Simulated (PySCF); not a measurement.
Method: PBE-D3(BJ)/def2-TZVP // BP86-D3(BJ)/def2-SVP (PySCF). All species are isolated molecules in the gas phase. One relaxed conformer stands for a flexible species; it need not be the lowest. 

Reference species: [Zr(F)4(CH3CN)] (neutral, multiplicity 1).

The LUMO is -2.21 eV and the HOMO–LUMO gap is 6.57 eV. The HOMO is -8.78 eV.

Changed species: [Zr(F)4(H2O)] (adduct with H2O; the reference has adduct with CH3CN).

Q: Give the shifts of the LUMO, HOMO–LUMO gap and HOMO.

A: the LUMO increases by 0.34 eV, to -1.87 eV; the HOMO–LUMO gap increases by 0.63 eV, to 7.20 eV; the HOMO drops by 0.29 eV, to -9.07 eV.
